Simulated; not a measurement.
Reaction (ligand exchange at the Si–C bond): `OBC(F)[SiH3]` + `C[O][Hf]([NH2])([OH])[OH]` → `C[O][Hf]([NH2])([OH])[O][SiH3]` + `OBCF`

Calculated with an electronic-structure code (gas phase, PBE0-D4/def2-TZVP geometries, no zero-point term in ΔE). CCSD(T)/CBS is the MP2 limit (def2-TZVPP, def2-QZVPP) plus CCSD(T) − MP2 in def2-TZVPP, frozen cores. def2 core potentials past Kr. For Hf outer-core shells are correlated without core-valence functions, which leaves a few kJ/mol of doubt a bond. One conformer a species, not always the lowest.

```csv
species,MP2/def2-TZVPP energy (Eh)
`OBC(F)[SiH3]`,-530.31109
`C[O][Hf]([NH2])([OH])[OH]`,-370.28900
`C[O][Hf]([NH2])([OH])[O][SiH3]`,-660.56645
`OBCF`,-240.08480
```

(1) Work out ΔE.

Largest T1 diagnostic among the species: 0.015.

## Answers

(1) ΔE = (-660.56645) + (-240.08480) − (-530.31109) − (-370.28900) = -0.05116 Eh = -1.39 eV. CCSD(T)/CBS gives -1.33 eV.

From PBE to PBE0 (25 % exact exchange), in def2-TZVPP and without D4, ΔE moves by −0.09 eV. In def2-TZVPP, CCSD(T) changes the Hartree–Fock value by +0.25 eV (the triples alone add +0.04 eV) and MP2 changes it by +0.22 eV.

Wall times of runs on species here: PBE0-D4/def2-TZVP vibrational analysis (3 runs), 84 s to 2.5 min each. They ran on 2 threads of AMD EPYC 7R13 or Arm Neoverse V1 (where recorded), plus one NVIDIA H100 GPU for 2 of the runs. Some shared hosts and GPUs; development build.
